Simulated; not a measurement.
Relaxation of a periodic cell of 33 atoms, ZnH₂₀Cl₂O₁₀ (contents 10 H2O + 1 Zn + 2 Cl, density as packed 1.30 g/cm³ with natural masses), to a largest force component of 0.3 eV/Å in at most 15 steps.

These are results of an electronic-structure code, DFT PBEsol, scalar-relativistic, plane waves, PAW, not measurements. Settings: accuracy low, cutoff 420 eV, k mesh 1x1x1, fermi-dirac smearing 0.05 eV, no spin polarisation.

```xyz
33
Lattice="7.3840 0.0000 0.0000 0.0000 7.3840 0.0000 0.0000 0.0000 7.3840" Properties=species:S:1:pos:R:3
O 5.964 4.259 5.152
H 6.540 3.760 5.750
H 6.278 4.015 4.268
O 3.032 3.847 4.857
H 3.472 4.688 5.052
H 3.288 3.655 3.943
O 1.981 6.382 0.637
H 2.289 7.252 0.344
H 1.523 6.022 -0.138
O 6.581 6.611 6.065
H 6.471 6.498 5.109
H 6.671 5.707 6.399
O 5.287 0.939 3.313
H 4.951 1.782 2.974
H 5.517 0.440 2.515
O 2.243 1.878 2.616
H 2.758 2.474 2.051
H 2.202 1.053 2.111
O 4.858 3.827 1.122
H 4.810 2.926 1.475
H 3.989 4.205 1.325
O 6.938 1.971 4.801
H 6.856 2.135 5.752
H 7.823 2.297 4.583
O 1.296 5.608 3.302
H 1.064 4.996 2.588
H 1.307 5.050 4.094
O 1.049 3.457 7.130
H 1.378 2.919 6.396
H 1.849 3.841 7.518
Zn 3.727 0.580 5.736
Cl 7.233 1.221 0.371
Cl 5.799 5.221 2.722
```

Task: Where does it end, and by what steps?

Result: It did not converge within its limit. Limits of this set-up: coarse k mesh, low accuracy level. After 14 steps the energy has fallen by 10.839 eV; Zn31 moved furthest, 2.07 Å. Joined: O10–Zn31, O13–Zn31, O22–Zn31, Zn31–Cl32.

| step | energy less start (eV) | largest force component (eV/Å) | accepted |
| --- | --- | --- | --- |
| 0 | 0.0000 | 1.133 | yes |
| 1 | -1.0431 | 1.167 | yes |
| 2 | -1.8826 | 1.911 | yes |
| 3 | -2.8499 | 1.088 | yes |
| 4 | -3.6113 | 1.298 | yes |
| 5 | -4.3322 | 1.382 | yes |
| 6 | -5.0608 | 1.742 | yes |
| 7 | -5.9472 | 2.891 | yes |
| 8 | -6.8233 | 2.791 | yes |
| 9 | -7.6322 | 1.839 | yes |
| 10 | -8.3750 | 1.148 | yes |
| 11 | -9.0460 | 0.839 | yes |
| 12 | -9.6232 | 0.949 | yes |
| 13 | -10.2671 | 0.684 | yes |
| 14 | -10.8388 | 0.876 | yes |

```xyz
33
Lattice="7.3840 0.0000 0.0000 0.0000 7.3840 0.0000 0.0000 0.0000 7.3840" Properties=species:S:1:pos:R:3
O 5.525 4.204 5.332
H 6.218 3.563 5.604
H 5.701 4.421 4.368
O 2.805 3.840 4.774
H 3.726 3.968 5.116
H 2.866 3.165 4.051
O 2.265 6.437 -0.038
H 2.130 7.208 0.534
H 1.361 6.144 -0.269
O 6.702 6.421 5.676
H 7.370 6.237 4.940
H 6.143 5.564 5.735
O 4.868 0.697 3.713
H 5.063 1.443 3.106
H 5.155 -0.171 3.216
O 2.061 2.126 2.761
H 2.497 2.550 1.966
H 2.188 1.155 2.600
O 3.953 3.528 1.082
H 4.725 2.989 0.713
H 4.407 4.333 1.459
O 7.356 2.018 5.005
H 7.719 1.953 5.927
H 8.072 1.979 4.332
O 1.170 5.930 3.841
H 0.611 5.544 3.131
H 1.803 5.219 4.129
O 1.285 3.683 7.086
H 1.768 3.583 6.215
H 2.009 4.107 7.626
Zn 5.771 0.723 5.450
Cl 5.986 1.428 0.151
Cl 5.744 5.532 2.603
```

Run time: 51 s on 1 thread of Arm Neoverse V2, on a shared host, peak memory 0.45 GiB.
